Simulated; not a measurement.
The gradient vanishes at this geometry of [Cl2GeH]+ (point group C2v).

```xyz
4

Cl    -0.9316    -1.7585     0.0037
Ge     0.1482    -0.0018    -0.0010
Cl    -0.8896     1.7801     0.0093
H      1.6731    -0.0198    -0.0119
```
Charge +1, spin multiplicity 1.

**Question.** A frequency calculation with B3LYP (VWN5)/def2-TZVP, unrestricted follows. What does it show?

**Answer.** Minimum. Harmonic wavenumbers (cm⁻¹): 153, 448, 470, 527, 675, 2190. No other multiplicity that converged ends lower. At this point <S²> = 0.00.
